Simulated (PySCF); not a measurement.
## Basis set benchmark on one molecule

Molecule: `Cl[Si](Cl)(Br)Br`, Br$_{2}$Cl$_{2}$Si.

Atom-mapped SMILES (the numbers label the heavy atoms): `[Cl:1][Si:2]([Cl:3])([Br:4])[Br:5]`.

Geometry PBE0-D3(BJ)/def2-SVP throughout; GIAO in PySCF, gas phase, one conformer, non-relativistic; equivalent atoms averaged; functional PBE0.

Reference values (measured; Pure Appl. Chem., pac-2019-0202, supplement (literature 29Si shifts of SiX4)): δ(Si2) = -50.7 ppm vs TMS. Computed shifts are taken against TMS, calculated as an isolated molecule at each level.

Question: How do the basis sets STO-3G, pcSseg-0, 6-31G, cc-pVDZ, 6-31G*, def2-SVP, aug-cc-pVDZ, pcSseg-1, cc-pVTZ, def2-TZVP, pcSseg-2 perform against the reference? Times are CPU seconds on shared hosts with different chips, so compare them loosely.

Answer: 
```
  basis set  functions    Si2  abs. error Si  core-s
     STO-3G         63   40.0           90.7     7.2
   pcSseg-0         89  122.0          172.7     6.8
      6-31G         93  131.6          182.3      14
    cc-pVDZ        108   45.6           96.3      16
     6-31G*        118   71.4          122.1      18
   def2-SVP        118   51.0          101.7      15
aug-cc-pVDZ        153   27.1           77.8      18
   pcSseg-1        154   41.2           91.9      22
    cc-pVTZ        188   28.8           79.5      26
  def2-TZVP        207   28.3           79.0      37
   pcSseg-2        255   31.0           81.7      37
```

For $^{29}$Si the closest is aug-cc-pVDZ (77.8 ppm) and the furthest 6-31G (182.3 ppm). Where a smaller basis beats a larger one, errors probably cancel; the largest sets show where the functional converges. One molecule is a small sample, and vibrational and solvent effects are absent from the calculation.

Relativistic effects, spin–orbit coupling among them, are left out; they matter for Br and for the light atoms bonded to it.

A small basis that lands close on one nucleus may do so by chance; judge by the trend and by all nuclei.

Hardware for the timed runs behind this: one thread of Arm Neoverse V1 (where recorded). Some machines were shared with other jobs.
